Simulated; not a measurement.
CF₃O₂S (SMILES O=[S](=O)C(F)(F)F), doublet (typed; the unrestricted solution is spin-contaminated), at a GFN2-xTB geometry. Base run: HF/STO-3G.

The input:
Input:
```yaml
crystal:
  periodic: [false, false, false]
  atoms:
    - {symbol: O, position_ang: [1.36758155, -1.42971649, 0.04512184]}
    - {symbol: S, position_ang: [1.11087261, -0.06550588, -0.33570225]}
    - {symbol: O, position_ang: [1.64565921, 0.98151974, 0.49480224]}
    - {symbol: C, position_ang: [-0.92708388, 0.11038233, -0.01858333]}
    - {symbol: F, position_ang: [-1.17059469, -0.09972883, 1.25864059]}
    - {symbol: F, position_ang: [-1.31047891, 1.32712247, -0.36763597]}
    - {symbol: F, position_ang: [-1.55419135, -0.78612986, -0.76174425]}
basis:
  gaussian:
    orbitals: STO-3G
hamiltonian:
  xc: hf
magnetization: {spin_polarized: true, initial_magnetization: 1}
```

Each row names what was changed in the base input (with any setting that the change needs).

| change | ΔE vs base (kcal/mol) | outcome |
|---|---|---|
| base | 0.000 | converged |
| forces = on | 0.000 | converged |
| point_charge = charge:0.5 position_ang:0.4846, -1.6557, 4.7935 | -0.83 | converged |
| fitting.mean_field = def2-universal-JKFIT | -0.376 | converged |
| accuracy = high | -0.011 | converged |
| lower_state_search = light | 0.000 | converged |
| lower_state_search = full | 0.000 | converged |
| fitting.mean_field = cc-pVTZ-JKFIT | -0.017 | converged |
| point_charge = charge:-1.0 position_ang:1.5448, 4.5975, -1.3023 | -3.72 | converged |
| point_charge = charge:1.0 position_ang:2.2591, 3.3135, -2.9667 | 0.83 | converged |
| lower_state_search = off | 14.23 | another SCF solution |

A guess, shift, damping, solver or small numerical setting can't move a converged solution much, so rows marked as another SCF solution ended in a different state.

The program warned in this series: the state or the total is in doubt.
